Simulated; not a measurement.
Reactions of C3H8AlGaS (`C[C]([GaH2])=C[S][AlH2]`).

Isolated molecules relaxed with PBE0-D4/def2-TZVP; ΔE leaves out vibrations. CCSD(T)/CBS is the MP2 limit (def2-TZVPP, def2-QZVPP) plus CCSD(T) − MP2 in def2-TZVPP, frozen cores. This one scheme is used for every species. Double bonds are as drawn, so ΔE can hold a change between cis and trans. Functionals use def2-TZVPP. For As, Ga, Se outer-core shells are correlated without core-valence functions, which leaves a few kJ/mol of doubt a bond. Scalar relativity is left out up to krypton. One conformer a species, not always the lowest. Close contacts that the SMILES don't draw, and that count in the energies: Ga···O 2.10 Å in `[CH3][Al]([OH])[Se][GaH2]`.

| reaction | ωB97X-V (kJ/mol) | B2PLYP (kJ/mol) | HF/CBS(def2) (kJ/mol) | CCSD/CBS(def2) (kJ/mol) | CCSD(T)/CBS(def2) (kJ/mol) |
| --- | --- | --- | --- | --- | --- |
| `C/[C]([GaH2])=C\[S][AlH2]` + `[CH3][Al]([OH])[SeH]` → `[CH3][Al]([OH])[Se][GaH2]` + `C/C=C\[S][AlH2]` | -158 | -151 | -159 | -154 | -154 |
| `C/[C]([GaH2])=C\[S][AlH2]` + `[AsH3]` → `[GaH2][AsH2]` + `C/C=C\[S][AlH2]` | -67 | -66 | -74 | -64 | -62 |
| `C/[C]([GaH2])=C\[S][AlH2]` + `B1CN1` → `[GaH2][N]1BC1` + `C/C=C\[S][AlH2]` | -74 | -75 | -89 | -71 | -69 |
| `C/[C]([GaH2])=C\[S][AlH2]` + `CCN` → `CC[NH][GaH2]` + `C/C=C\[S][AlH2]` | -63 | -63 | -63 | -60 | -60 |

Largest T1 diagnostic: 0.014, for `CC[NH][GaH2]`.

Wall-clock times of runs on species here (4 to 14 atoms): PBE0-D4/def2-TZVPP single point (10 runs), 0.35 to 7 s each on 2 to 4 threads, plus one NVIDIA H100 GPU for 2 of the runs; CCSD(T)/def2-QZVPP single point (2 runs), 2.5 to 8.6 min each on 2 threads. They ran on various AMD EPYC, Arm Neoverse and Intel Xeon processors (where recorded). Some hosts and some GPUs were shared, so the times are rough. The program was a development build.
